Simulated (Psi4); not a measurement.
CH3Si, charge +1, singlet, geometry from GFN2-xTB (a state made from the parent by changing its charge); R2SCAN/def2-SVP (Psi4 1.11).

Here is a job for Psi4.
```
memory 2 GB

molecule {
1 1
  C    -1.08417464    0.00728085   -0.00679304
  Si    0.78388073   -0.00526421    0.00491151
  H    -1.48875612   -0.60148259   -0.82507737
  H    -1.48220116    1.02217807   -0.13099801
  H    -1.49832506   -0.39068170    0.92807251
}

set basis def2-svp
set guess sapgau

energy('r2scan')
print_variables()
```

What does Psi4 print? Leave out banner, timings and long lists.


```
   => Loading Basis Set <=

    Name: DEF2-SVP
    Role: ORBITAL
    Keyword: BASIS

         ---------------------------------------------------------
                                   SCF
               by Justin Turney, Rob Parrish, Andy Simmonett
                          and Daniel G. A. Smith
                              RKS Reference
         ---------------------------------------------------------

  ==> Geometry <==

    Molecular point group: c1
    Full point group: C1

    Geometry (in Angstrom), charge = 1, multiplicity = 1:

       Center              X                  Y                   Z               Mass
    ------------   -----------------  -----------------  -----------------  -----------------
         C           -1.186876548104     0.007970554666    -0.007436533550    12.000000000000
         SI           0.681178821896    -0.004574505334     0.004268016450    27.976926534650
         H           -1.591458028104    -0.600792885334    -0.825720863550     1.007825032230
         H           -1.584903068104     1.022867774666    -0.131641503550     1.007825032230
         H           -1.601026968104    -0.389991995334     0.927429016450     1.007825032230

  Running in c1 symmetry.

  Rotational constants: A =      5.36447  B =      0.43084  C =      0.43084 [cm^-1]
  Rotational constants: A = 160822.63077  B =  12916.28399  C =  12916.28399 [MHz]
  Nuclear repulsion =   42.293909417074190

  Charge       = 1
  Multiplicity = 1
  Electrons    = 22
  Nalpha       = 11
  Nbeta        = 11

  ==> Algorithm <==

  SCF Algorithm Type is DF.
  DIIS enabled.
  MOM disabled.
  Fractional occupation disabled.
  Guess Type is SAPGAU.
  Energy threshold   = 1.00e-06
  Density threshold  = 1.00e-06
  Integral threshold = 1.00e-12

  ==> Primary Basis <==

  Basis Set: DEF2-SVP
    Blend: DEF2-SVP
    Number of shells: 23
    Number of basis functions: 47
    Number of Cartesian functions: 49
    Spherical Harmonics?: true
    Max angular momentum: 2

  ==> DFT Potential <==

   => LibXC <=

    Version 7.1.2
    S. Lehtola, C. Steigemann, M. J. T. Oliveira, and M. A. L. Marques,  SoftwareX 7, 1–5 (2018) (10.1016/j.softx.2017.11.002)

   => Composite Functional: R2SCAN <=

    r2SCAN Meta-GGA XC Functional  (0.1021/acs.jpclett.0c02405)
    J. W. Furness, A. D. Kaplan, J. Ning, J. P. Perdew, J. Sun  J. Phys. Chem. Lett.  11, 8208–8215, 2020

    Deriv               =              1
    GGA                 =           TRUE
[...]
   @DF-RKS iter   3:  -328.78394512123702   -3.91543e+00   7.94313e-03 ADIIS/DIIS
   @DF-RKS iter   4:  -328.85872860553366   -7.47835e-02   2.15758e-03 ADIIS/DIIS
   @DF-RKS iter   5:  -328.86684567093238   -8.11707e-03   3.23496e-04 ADIIS/DIIS
   @DF-RKS iter   6:  -328.86702527009044   -1.79599e-04   9.65214e-05 DIIS
   @DF-RKS iter   7:  -328.86703918277391   -1.39127e-05   7.90136e-06 DIIS
   @DF-RKS iter   8:  -328.86703927498650   -9.22126e-08   8.90129e-07 DIIS
  Energy and wave function converged.

  ==> Post-Iterations <==

   Electrons on quadrature grid:
      Ntotal   =   21.9999977920 ; deviation = -2.208e-06

    Orbital Energies [Eh]
    ---------------------

    Doubly Occupied:

[...]
    Virtual:

[...]
    Final Occupation by Irrep:
              A
    DOCC [    11 ]
    NA   [    11 ]
    NB   [    11 ]

  @DF-RKS Final Energy:  -328.86703927498650

   => Energetics <=

    Nuclear Repulsion Energy =             42.2939094170741896
    One-Electron Energy =                -531.2005628181600514
    Two-Electron Energy =                 187.0707205767246819
    DFT Exchange-Correlation Energy =     -27.0311064506253054
    Empirical Dispersion Energy =           0.0000000000000000
    VV10 Nonlocal Energy =                  0.0000000000000000
    Total Energy =                       -328.8670392749864959

Computation Completed

Properties will be evaluated at   0.000000,   0.000000,   0.000000 [a0]

Properties computed using the SCF density matrix

 Multipole Moments:

 ------------------------------------------------------------------------------------
     Multipole            Electronic (a.u.)      Nuclear  (a.u.)        Total (a.u.)
 ------------------------------------------------------------------------------------

 L = 1.  Multiply by 2.5417464519 to convert [e a0] to [Debye]
 Dipole X            :          4.5203034           -4.4638049            0.0564985
 Dipole Y            :         -0.0303531            0.0299770           -0.0003761
 Dipole Z            :          0.0283246           -0.0279686            0.0003560
 Magnitude           :                                                    0.0565008

 ------------------------------------------------------------------------------------

  Variable Map:
  ----------------------------------------------------------------------------
[...]
  Array Variable Map:
  ----------------------------------------------------------------------------
[...]
[...]
```
